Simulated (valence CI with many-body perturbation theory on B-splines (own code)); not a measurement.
# Rg XCVI: magnetic and hyperfine properties of the levels

Computed by valence CI with perturbative core correlation (CI+MBPT): six valence electrons over a frozen Dirac-Fock core [Ne], radial functions for each j: 9 s, 9 p, 8 d, 6 f, 3 g, 1 h, with the one-electron correlation potential Σ1, the two-electron term Σ2, the three-electron term Σ3, Breit, model QED; selected CI, second order for the rest, scaled by the run's own slope (own B-spline code, finite nucleus).

No measured spectrum was set against this ion. As an estimate, large intervals hold to a few tenths of a per cent, small ones and those within an open d or f shell to about a per cent. Among the levels kept, up to 1700 cm⁻¹ of a level comes from second order outside the variational space, and about a tenth of that is noise between levels of different J, which matters for small intervals. The start configuration was taken from a lighter ion of the sequence.

A/g_I is the dipole constant over the nuclear g factor μ/I (μ in nuclear magnetons, uniformly magnetised nucleus), B/Q the quadrupole constant per barn. Both hold the static response of the core; the bare values leave it out. Large factors of s and p1/2 electrons are usually good to 5 to 10 %; those of open d and f shells near neutrality can be off by tens of per cent, and small factors of p3/2, d and f electrons come from cancelling terms and can be off by a factor of two or in sign, in half-filled shells by more. B is blank for J = 1/2, where it vanishes, and for nearly pure S terms. Energies count from the lowest level. Levels with J = 0 are left out.

Levels are named by their leading jj configuration (3d3/2^4 stands for four electrons in 3d with j = 3/2), which in mixed levels can hold well under half, so a name can repeat and another be missing. Letters in brackets count levels of one name in rising energy.

```
                             Level  E (Ry)      g  A/g_I (MHz)  A/g_I bare  B/Q (MHz/b)  B/Q bare
        (3s^2 3p1/2^2 3p3/2^2) J=2    0.00  1.303       893000      883000        49600     49000
    (3s^2 3p1/2^2 3p3/2 3d3/2) J=2   29.50  1.029       687000      695000        -9050     -8680
    (3s^2 3p1/2^2 3p3/2 3d3/2) J=3   30.56  1.041       685000      694000      2410000   2400000
    (3s^2 3p1/2^2 3p3/2 3d3/2) J=1   30.66  1.046       680000      689000      -970000   -966000
        (3s^2 3p1/2^2 3d3/2^2) J=2   60.30  0.757       483000      509000         2520      2780
    (3s^2 3p1/2^2 3p3/2 3d5/2) J=4   67.84  1.221       443000      445000      2380000   2370000
    (3s^2 3p1/2^2 3p3/2 3d5/2) J=2   69.06  1.189       237000      245000     -1360000  -1350000
    (3s^2 3p1/2^2 3p3/2 3d5/2) J=3   71.11  1.202       387000      390000      -263000   -258000
    (3s^2 3p1/2^2 3p3/2 3d5/2) J=1   72.64  1.060      -360000     -336000       301000    299000
    (3s^2 3p1/2^2 3d3/2 3d5/2) J=3   99.43  1.052       265000      279000        86100     84700
    (3s^2 3p1/2^2 3d3/2 3d5/2) J=2  100.76  1.140       202000      213000      -187000   -192000
    (3s^2 3p1/2^2 3d3/2 3d5/2) J=4  101.12  1.023       290000      306000       697000    705000
    (3s^2 3p1/2^2 3d3/2 3d5/2) J=1  101.59  1.476       -53600      -56900       130000    131000
        (3s^2 3p1/2^2 3d5/2^2) J=4  139.54  1.165       177000      186000       278000    279000
        (3s^2 3p1/2^2 3d5/2^2) J=2  140.85  1.175       176000      186000      -190000   -191000
          (3s^2 3p1/2 3p3/2^3) J=1  206.32  1.473     -5530000    -5450000     -1040000  -1030000
          (3s^2 3p1/2 3p3/2^3) J=2  207.26  1.127      7360000     7250000     -2130000  -2110000
          (3s 3p1/2^2 3p3/2^3) J=2  232.11  1.405     1.40e+07    1.38e+07     -1860000  -1840000
(3s^2 3p1/2 3p3/2^2 3d3/2) J=1 [a]  233.41  1.140     -7000000    -6870000      -593000   -590000
(3s^2 3p1/2 3p3/2^2 3d3/2) J=2 [a]  234.37  1.033      3190000     3160000      -992000   -984000
(3s^2 3p1/2 3p3/2^2 3d3/2) J=3 [a]  235.16  1.028      3280000     3250000       135000    137000
(3s^2 3p1/2 3p3/2^2 3d3/2) J=1 [b]  235.40  1.078      2930000     2900000      -557000   -552000
    (3s^2 3p1/2 3p3/2^2 3d3/2) J=4  235.77  1.016      3970000     3930000       390000    398000
(3s^2 3p1/2 3p3/2^2 3d3/2) J=2 [b]  237.83  0.762      6710000     6640000      1270000   1270000
(3s^2 3p1/2 3p3/2^2 3d3/2) J=3 [b]  239.83  1.134      -741000     -715000       183000    185000
(3s^2 3p1/2 3p3/2^2 3d3/2) J=2 [c]  241.24  1.237      2900000     2860000      -347000   -349000
(3s^2 3p1/2 3p3/2^2 3d3/2) J=1 [c]  242.13  1.217     -1710000    -1670000      1250000   1240000
(3s^2 3p1/2 3p3/2^2 3d3/2) J=1 [d]  243.99  1.058     -6280000    -6160000     -1000000   -991000
(3s 3p1/2^2 3p3/2^2 3d3/2) J=2 [a]  259.80  1.356     1.15e+07    1.13e+07      -647000   -648000
(3s 3p1/2^2 3p3/2^2 3d3/2) J=1 [a]  260.23  1.662      9630000     9460000      -453000   -448000
    (3s 3p1/2^2 3p3/2^2 3d3/2) J=3  261.03  1.252      9040000     8900000        12000      8160
    (3s 3p1/2^2 3p3/2^2 3d3/2) J=4  261.41  1.173      8030000     7910000       591000    595000
(3s 3p1/2^2 3p3/2^2 3d3/2) J=1 [b]  263.02  1.037      5280000     5210000         3360       383
    (3s^2 3p1/2 3p3/2 3d3/2^2) J=2  263.31  0.841      1940000     1930000     -1310000  -1300000
    (3s^2 3p1/2 3p3/2 3d3/2^2) J=1  264.32  0.413      -761000     -701000       463000    461000
```

The run behind this needed 6.8 min of wall time on one thread of Intel Xeon at 2.3 GHz. The host was shared with other jobs.
